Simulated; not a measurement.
Bonds to the group Y in Y-Sn(N(CH3)2)3. Isolated molecules, 0 K electronic values unless said otherwise. Each species was relaxed from one start; no search for lower structures was made at this level. In the def2 sets, heavy atoms carry core potentials. Strings in code marks are SMILES.

The numbers are results of CAM-B3LYP-D3(BJ)/def2-SVP // PBE0-D3(BJ)/def2-SVP, not measurements.

```json
[
 {"species": "Y = ethyl", "HOMO (eV)": "-6.92", "HOMO–LUMO gap (eV)": "8.50"},
 {"species": "Y = tert-butyl (`C[N](C)[Sn]([N](C)C)([N](C)C)[C](C)(C)C`)", "HOMO (eV)": "-6.88", "HOMO–LUMO gap (eV)": "8.38"},
 {"species": "Y = 2,2,2-trifluoroethyl (`C(F)(F)([CH2][Sn]([N](C)C)([N](C)C)[N](C)C)F`)", "HOMO (eV)": "-7.07", "HOMO–LUMO gap (eV)": "8.40"},
 {"species": "Y = but-3-enyl (`[N](C)(C)[Sn]([N](C)C)([CH2]CC=C)[N](C)C`)", "HOMO (eV)": "-6.97", "HOMO–LUMO gap (eV)": "8.23"}
]
```
